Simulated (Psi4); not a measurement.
CrO₃ (SMILES [O]=[Cr](=[O])=[O]), singlet, at a GFN2-xTB geometry (such geometries of metal compounds can be far from the true shape).

Psi4 was given this input:
```
memory 2 GB

molecule {
0 1
  Cr   -0.00000000   -0.00000000   -0.00000000
  O    -1.07077093   -1.11835431   -0.13016836
  O    -0.05729490    1.24258645   -0.93107827
  O     1.12806583   -0.12423215    1.06124663
}

set basis 6-31g**
set scf_type pk
set puream true
set d_convergence 1e-8
set dft_radial_points 99
set dft_spherical_points 590

energy('bhhlyp')
print_variables()
```

Q: Estimate the dipole moment that BHHLYP/6-31G** in Psi4 returns for this input.

A: 0.00 D, by symmetry: this GFN2-xTB geometry is planar with three equivalent Cr–O bonds. A pyramidal CrO₃ would have a dipole.

Q: What is the computed number of basis functions (BHHLYP/6-31G**)?

A: 76

Q: What is the nuclear repulsion energy at this geometry (the same for any functional and all-electron basis)?

A: 233.9248 Eh

Q: Estimate the total energy that BHHLYP/6-31G** returns for this input.

A: -1269.757978 Ha
